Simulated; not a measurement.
Reactions of C2H3F2NSi, SMILES `C[Si](F)(F)C#N`.

Program: an electronic-structure code. Geometries: PBE0-D4/def2-TZVP. ΔE: electronic, gas phase. CCSD(T)/CBS adds triple-zeta CCSD(T) − MP2 to the extrapolated MP2 energy (def2 sets, frozen cores). This one scheme is used for every species. Functionals use def2-TZVPP. Triplets are unrestricted, without spin–orbit coupling. def2 core potentials past Kr. For Ga, I outer-core shells are correlated without core-valence functions, which leaves a few kJ/mol of doubt a bond. Scalar relativity is left out up to krypton. One conformer a species, not always the lowest.

```tsv
reaction	CCSD(T)/CBS(def2) (eV)
`C[Si](F)(F)C#N` + H₂O → `C[Si](O)(F)F` + `C#N`	?
`C[Si](F)(F)C#N` + HI → `C[Si](F)(F)I` + `C#N`	-0.52
`C[Si](F)(F)C#N` + `O[SiH2]N[SiH2]Cl` → `CO[SiH2]N[SiH2]Cl` + `N#C[SiH](F)F`	1.23
`C[Si](F)(F)C#N` + `[NH2][Ga]([NH2])[OH]` → `C[O][Ga]([NH2])[NH2]` + `N#C[SiH](F)F`	1.31
`C[Si](F)(F)C#N` + `C#N` → `N#C[Si](F)(F)C#N` + CH₄	-0.03
`C[Si](F)(F)C#N` + `C=O` → `C[Si](F)(F)C=O` + `C#N`	0.59
`C[Si](F)(F)C#N` + CH₄ → `C[Si](C)(F)C#N` + H–F	?
`C[Si](F)(F)C#N` + H–F → `C[Si](F)(F)F` + `C#N`	?
`C[Si](F)(F)C#N` → `CC1=N[Si]1(F)F`	1.83
`C[Si](F)(F)C#N` → `[CH2]` (triplet) + `N#C[SiH](F)F`	5.17
```

Task: Fill in the missing values. (Best estimate.)

Result: the program gave: `C[Si](F)(F)C#N` + H₂O → `C[Si](O)(F)F` + `C#N`: -0.87 eV; `C[Si](F)(F)C#N` + CH₄ → `C[Si](C)(F)C#N` + H–F: +1.47 eV; `C[Si](F)(F)C#N` + H–F → `C[Si](F)(F)F` + `C#N`: -1.27 eV.

Largest T1 diagnostic: 0.015, for `C=O`.

Wall-clock times of runs on species here (2 to 14 atoms): PBE0-D4/def2-TZVPP single point (20 runs), 0.15 to 16 s each on 2 to 4 threads, plus one NVIDIA H100 GPU for one of the runs; CCSD(T)/def2-TZVPP single point (20 runs), 0.25 s to 7.4 min each on 2 to 4 threads, plus one NVIDIA H100 GPU for 2 of the runs. They ran on various AMD EPYC, Arm Neoverse and Intel Xeon processors (where recorded). Some hosts and some GPUs were shared, so the times are rough. The program was a development build.
